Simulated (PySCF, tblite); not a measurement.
Isomers of C7H8ClFSi, one GFN2-xTB conformer each. Single-point energies are computed at PBE0/pcSseg-1 (PySCF, gas phase, no added dispersion term), electronic only.

Question: Rank them by PBE0/pcSseg-1 energy, lowest first (kcal/mol).
A. `[CH3:1]/[CH:2]=[CH:3]\[C:4]1=[C:5]([F:6])[SiH2:7][CH:8]=[C:9]1[Cl:10]` with C2–C3–C4–C5 46°
B. `[CH2:1]=[C:2]([Cl:3])[C:4]#[C:5][Si@@H:6]([F:7])/[CH:8]=[CH:9]\[CH3:10]` with C5–Si6–C8–C9 56°

Answer: B (0.0), A (17.5).

As drawn, the lower has a C≡C bond and an Si–F bond, which the higher lacks. GFN2-xTB itself gives, in the same order: 0.0, 8.6. Both levels put the same isomer lowest.

Q: Which frontier levels, dipoles and rotational constants go with these structures?

A: 
```json
{"SMILES": "C=C(Cl)C#C[Si@@H](F)/C=C\\C", "HOMO (eV, PBE0/pcSseg-1)": "-7.42", "LUMO (eV)": "-1.62", "dipole (D)": "1.47", "A, B, C (MHz)": "1331, 475.1, 366.7"}
{"SMILES": "C/C=C\\C1=C(F)[SiH2]C=C1Cl", "HOMO (eV, PBE0/pcSseg-1)": "-6.48", "LUMO (eV)": "-1.82", "dipole (D)": "1.06", "A, B, C (MHz)": "1091, 931.1, 536.6"}
```

Q: What happens when harmonic zero-point energies from GFN2-xTB frequencies are added?

A: 
```csv
SMILES,ZPE (kcal/mol),electronic (kcal/mol),with ZPE (kcal/mol)
C=C(Cl)C#C[Si@@H](F)/C=C\C,76.7,0.0,0.0
C/C=C\C1=C(F)[SiH2]C=C1Cl,76.9,17.5,17.6
```

The zero-point energies span 0.2 kcal/mol. The order is unchanged.

Wall-clock times with 18 atoms in the input: PBE0/pcSseg-1 NMR shielding in PySCF (2 runs), 92 s to 1.7 min each. They ran on one thread of Arm Neoverse N1. The hosts were shared, so the times are rough.
